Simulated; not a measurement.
Fe, quintet.

The program was given this input:
Input:
```yaml
crystal:
  periodic: [false, false, false]
  atoms:
    - {symbol: Fe, position_ang: [0.00000000, 0.00000000, 0.00000000]}
basis:
  gaussian:
    orbitals: pcseg-1.json
hamiltonian:
  xc: pbe0
magnetization: {spin_polarized: true, initial_magnetization: 4}
```
The basis file holds pcseg-1 in the JSON format of the Basis Set Exchange.

Task: What does this run give for the <S^2>, total energy, number of basis functions?

Result: 
The <S^2> is 6.010 and the total energy comes out as -1263.287717 Ha. The number of basis functions is 31.
